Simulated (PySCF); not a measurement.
Compound: CH₉NP₂Si (charge +1 and doublet state).
Cartesian coordinates in Å at the GFN2-xTB level; atoms count from 1:
```
atom  x, y, z in Å
C1    -1.972   -0.348   -0.105
N2    -1.161   -0.131    1.065
Si3    0.526    0.118    1.130
P4     0.943    1.651   -0.522
P5     1.653   -1.743    0.341
H6    -2.837    0.317   -0.097
H7    -1.391   -0.164   -1.007
H8    -2.342   -1.376   -0.128
H9    -1.696   -0.215    1.918
H10    0.838    0.286    2.546
H11    0.768    2.767    0.294
H12    2.332    1.683   -0.398
H13    1.402   -1.636   -1.026
H14    2.936   -1.210    0.246
```

The hyperfine couplings belong to this conformer and change with its torsions.

Identity: `C[NH+][SiH](P)P` [radical] (charge +1).

Theory: UKS B3LYP, pcH-1 on C H N P Si, non-relativistic, mean-field spin-orbit, GIAO in PySCF 2.14.0. One conformer (not necessarily the lowest) at the GFN2-xTB geometry, without solvent, vibrations or thermal averaging. A GFN2-xTB geometry isn't a minimum of the functional, and hyperfine couplings can be far from their values at a DFT geometry, by a factor of two or more for some ions and for spin on atoms past the first row. Stability of the SCF solution: not tested.

The largest Mulliken spin populations are on P5 (+0.43), N2 (+0.38) and P4 (+0.22). Three atoms exceed +0.15.

**Question.** List the C–H protons on four-coordinate carbons next to a three-coordinate spin centre, with their couplings and θ (C–H bond against the normal to the plane of the centre's neighbours, projected along the bond that joins the two).

**Answer.** 
```tsv
β H	on	centre	θ (°)	cos²θ	a (G)
H6	C1	N2	38	0.62	+20.72
H7	C1	N2	82	0.02	+0.75
H8	C1	N2	23	0.85	+31.18
```

Fitting the Heller–McConnell form a = ρ(B0 + B2 cos²θ), with Mulliken ρ = 0.38, gives B0 = -0.6 G and B2 = 94.0 G, with a largest miss of 1.3 G. By this fit the coupling would be 35.6 G at θ = 0° and -0.2 G at 90°.

**Question.** What would the freely rotating methyl group on C1 show?

**Answer.** Three equal couplings, a 1:3:3:1 quartet. The mean of the three values of this geometry estimates the splitting: 17.5 G, or 49.3 MHz (three bonds 120° apart have a mean cos²θ of 1/2 at any torsion).

Couplings in gauss use g_iso = 2.0083.

On an AMD EPYC with one thread, shared host with 64 logical CPUs at a one-minute load of 60, this took 2.3 min of wall time (grids of density and orbitals included) and 0.92 GiB of memory at its peak.
